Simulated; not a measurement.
Values are calculated unless marked as measured or tabulated.
Task: Numerical settings for neutral oganesson, [Rn] 5f14 6d10 7s2 7p6. Code: a radial shooting solver on a logarithmic mesh with Libxc functionals. Model: scalar-relativistic Kohn-Sham, SCAN, spin-unpolarised, spherical densities, finite nucleus; meta-GGA in the generalised Kohn-Sham scheme; Fermi nuclear charge, rms radius 6.14 fm (estimated from 0.836 A^(1/3) + 0.57 fm). The defaults (mesh step 0.008 in ln r, mesh end at 40 bohr or more with all orbitals vanishing there, Anderson mixing 0.5 over 9 steps, residual threshold near 1e-9 with the energy settled to 1e-9 hartree or 1e-11 of itself, here a cap of 52 iterations) give E = -54165.391 hartree and 7p at -7.444 eV in 13 iterations. Run on one thread of a shared host, so times are rough (Arm Neoverse N1): 0.25 s of CPU time, 0.25 s wall, 13 iterations on 2440 mesh points. One setting is changed at a time: mesh step in ln r 0.02; mesh step in ln r 0.012; mesh step in ln r 0.2; mesh end (bohr) 400; mesh end (bohr) 20; residual threshold 1e-16; residual threshold 0.001; mixing 1.5; linear mixing, mixing 0.5; linear mixing, mixing 0.8; mixing history 20; iteration cap 5. Which runs fail to converge, and which converge to a wrong energy?

Result: Not converged within the cap: mesh step in ln r 0.2; residual threshold 1e-16; iteration cap 5. Settings that end as converged yet miss the energy by more than 1 mhartree: mesh step in ln r 0.02 (+0.0111 hartree).
